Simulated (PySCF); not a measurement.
How the electrostatic solvation energy scales with the dielectric constant

System: hydroxyiodosilylene, HO–Si–I (HIOSi), singlet, geometry from GFN2-xTB (core potentials on I). Level: HF/def2-SVP in PySCF. Sums are taken with unrounded values, so a last digit can differ.

IEF-PCM at a fixed geometry gives E(solvent) - E(gas) = -6.60 kcal/mol in methanol (ε = 32.613). Other solvents: chloroform (ε = 4.7113), toluene (ε = 2.3741).

Q: Estimate the other solvents by scaling with f(ε) = (ε - 1)/(2ε + 1) (Onsager, for a dipole).

A: f = 0.4774 for methanol; each estimate is -6.60 × f(ε)/0.4774.
| solvent | f(ε) | estimate (kcal/mol) | IEF-PCM run (kcal/mol) |
|---|---|---|---|
| chloroform | 0.3561 | -4.93 | -4.74 |
| toluene | 0.2390 | -3.31 | -3.07 |
The scaling leaves out higher multipoles, the cavity's shape and the solute's polarisation. Cavity and dispersion terms are in neither column.
